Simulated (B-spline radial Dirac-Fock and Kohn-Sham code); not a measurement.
**X-ray scattering factor of Ac²⁺**

System: Ac²⁺, configuration [Rn] 7s1.

Level of theory: Dirac-Fock densities; a radial atomic solver. f₀ is the Fourier transform of the spherical electron density, S the Waller-Hartree incoherent function, and s = sin θ/λ. The electron scattering factor follows from the Mott-Bethe formula f_e = 0.023934 Å⁻¹·(Z − f₀)/s².

```csv
s (Å⁻¹),f₀,S,f_e (Å)
0,87.000,0.000,–
0.06,85.276,1.872,24.756
0.07,84.704,2.420,20.984
0.09,83.390,3.580,16.577
0.11,81.906,4.777,14.031
0.13,80.313,5.983,12.303
0.16,77.811,7.790,10.460
0.2,74.417,10.161,8.726
0.24,71.083,12.467,7.445
0.29,67.126,15.233,6.225
0.36,62.103,18.740,4.967
0.43,57.657,21.762,4.057
0.53,52.069,25.640,3.147
0.64,46.718,29.667,2.471
0.78,40.966,34.383,1.890
0.95,35.343,39.352,1.423
1.15,30.064,44.060,1.067
1.4,24.777,48.705,0.784
1.7,20.035,53.403,0.571
2.07,16.324,58.435,0.406
2.51,13.811,63.456,0.286
3.06,11.584,68.176,0.198
3.72,9.156,72.034,0.138
```

f₀ starts at the number of electrons, 87, and has fallen to half at s ≈ 0.72 Å⁻¹. The sum of ⟨r²⟩ over the electrons is 69.25 bohr². For an ion f_e diverges as s goes to zero, because of the net charge.

Values without a named source are computed, but for edge energies of neutral atoms, which are taken from tables.
